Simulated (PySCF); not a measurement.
Work out the structure from these simulated measurements.

Formula: C5H5NO.

| Property | Result |
| --- | --- |
| 1H NMR | chemical shifts (computed TMS as zero) by class: 8.77 (2 H), 7.39 (2 H), 7.31 (1 H) ppm [GIAO HF/pcSseg-2] |
| UV, first state | lowest singlet excitation: 4.45 eV (278 nm, f = 0.000) [TDDFT CAM-B3LYP/def2-SVPD] |
| Polarisability | 72.2 au [CAM-B3LYP/def2-SVPD] |
| Couplings | largest of the computed one-bond spin–spin couplings (means over like bonds): 13C–1H +195.4 (×2), 13C–1H +177.3, 13C–1H +171.0 (×2), 13C–13C +68.2 (×2), 13C–13C +61.6 (×2), 17O–15N -44.2, 15N–13C -15.5 (×2) Hz [B3LYP/pcJ-1, spin–dipole term left out for some pairs] |
| Valence photoelectron | vertical ionisation energy: 8.34 eV [ΔSCF CAM-B3LYP/def2-SVPD] |
| Dipole | 4.32 D [CAM-B3LYP/def2-SVPD] |
| 13C NMR | chemical shifts (computed TMS as zero) by class: 153.6 (2 C), 134.3 (2 C), 132.4 (1 C) ppm [GIAO HF/pcSseg-2] |
| Triplet | lowest triplet excitation (Tamm–Dancoff): 2.61 eV [TDA CAM-B3LYP/def2-SVPD] |
| Rotational structure | rotational constants A, B, C: 5.932, 2.811, 1.907 GHz [PBE0-D3(BJ)/def2-SVP] |

Electronic properties: PySCF, gas phase, density fitting. Levels stand in brackets. Isolated species at its PBE0-D3(BJ)/def2-SVP geometry, gas phase. NMR classes are plain means over equivalent atoms (diastereotopic ones count apart unless rotation or inversion swaps them), as if these changed places fast.

Q: Give a SMILES that accounts for the data.

A: Numbering: `[O-:1][n+:2]1[cH:3][cH:4][cH:5][cH:6][cH:7]1`. Its formula, C5H5NO, gives 4 degrees of unsaturation: 1 ring and 3 π bonds in the structure found (Kekulé form). 5 carbons fall into 3 classes; from least to most shielded: aromatic CH next to a ring nitrogen [C3/C7] (153.6 ppm, 2 C), aromatic CH carbon [C4/C6] (134.3 ppm, 2 C), aromatic CH carbon [C5] (132.4 ppm). Hydrogen classes from least to most shielded: 2 H on 2 like atoms (aromatic CH next to a ring nitrogen), C3/C7 (8.77 ppm), 2 H on 2 aromatic CH carbons, C4/C6 (7.39 ppm), 1 H on an aromatic CH carbon, C5 (7.31 ppm). The couplings run between: +195.4 Hz, aromatic CH next to a ring nitrogen [C3] and its hydrogen (with 1 like pair); +177.3 Hz, aromatic CH carbon [C5] and its hydrogen; +171.0 Hz, aromatic CH carbon [C4] and its hydrogen (with 1 like pair); +68.2 Hz, aromatic CH next to a ring nitrogen [C3] and aromatic CH carbon [C4] (with 1 like pair); +61.6 Hz, aromatic CH carbon [C4] and aromatic CH carbon [C5] (with 1 like pair); -44.2 Hz, N-oxide oxygen [O1] and N-oxide nitrogen [N2]; -15.5 Hz, N-oxide nitrogen [N2] and aromatic CH next to a ring nitrogen [C3] (with 1 like pair). S1 is mainly HOMO−1→LUMO (weight 0.97); the largest Löwdin shares of the orbital it empties are 0.77 on the N-oxide oxygen, 0.11 on the N-oxide nitrogen and 0.04 on each of 2 atoms of one kind (aromatic CH next to a ring nitrogen), of the orbital it fills 0.23 on the N-oxide nitrogen, 0.19 on an aromatic CH carbon and 0.16 on the N-oxide oxygen. The first electron is taken from the HOMO, whose largest Löwdin shares are 0.44 on the N-oxide oxygen, 0.14 on an aromatic CH carbon and 0.13 on the N-oxide nitrogen. The optimised geometry has point group C2v and is an asymmetric top. Structure: `c1c[n+](ccc1)[O-]` (pyridine-N-oxide). Computed isomers that give other values at the same levels: `[H]/N=C\c1ccco1` (lowest singlet excitation: 4.86 eV (255 nm, f = 0.004)); `Oc1ccncc1` (lowest singlet excitation: 5.36 eV (231 nm, f = 0.000)); `Oc1cccnc1` (lowest singlet excitation: 5.05 eV (246 nm, f = 0.005)). The assignments are read from this structure; whether some other isomer fits the data as well wasn't checked.

Wall times with 12 atoms in the input: PBE0-D3(BJ)/def2-SVP geometry optimisation, 27 s; HF/pcSseg-2 NMR shielding, 29 s; B3LYP/pcJ-1 indirect spin-spin coupling, 34 s; TDDFT CAM-B3LYP/def2-SVPD (4 runs), 70 s to 1.7 min each. They ran on one thread (processor not recorded). The times give a sense of scale, and aren't a controlled comparison.
